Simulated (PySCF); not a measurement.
# Polarisability and C₆ of At²⁺ (astatine, charge +2)

[Xe] 4f14 5d10 6s2 6p3, high-spin 4S determinant. Calculation: PySCF 2.14, in aug-cc-pwCVTZ-DK3 (11s10p8d5f1g, 125 functions); scalar relativity by spin-free X2C-1e. Coupled (time-dependent) response in atomic units; α is the mean over directions.

| method | mean α (bohr³) | C₆ (like pair) | S(−4) |
| --- | --- | --- | --- |
| UHF | 15.82 | 131.6 | 42.21 |

S(−4) is the Cauchy moment in α(ω) = α(0) + S(−4) ω² + …

α(iu) at UHF:

```tsv
u (hartree)	α(iu) (bohr³)
0	15.82
0.0500	15.72
0.100	15.41
0.200	14.32
0.300	12.86
0.500	9.869
0.750	7.073
1.00	5.291
1.50	3.364
2.00	2.392
3.00	1.428
5.00	0.6824
```

A single London oscillator, α(iu) = α/(1 + u²/ω²), gives C₆ = (3/4) ω α². Matching the computed C₆ needs ω = 4 × 131.6 / (3 × 15.82²) = 0.701 hartree.

For an ion, C₆ is the dispersion term alone; charge-induced terms of lower order in 1/R come first.

Spin-orbit coupling, which splits the p, d and f shells strongly at this Z, is absent. Spin-orbit coupling is strong in this species (close to jj coupling), so the high-spin LS determinant is a model state, not a physical level.
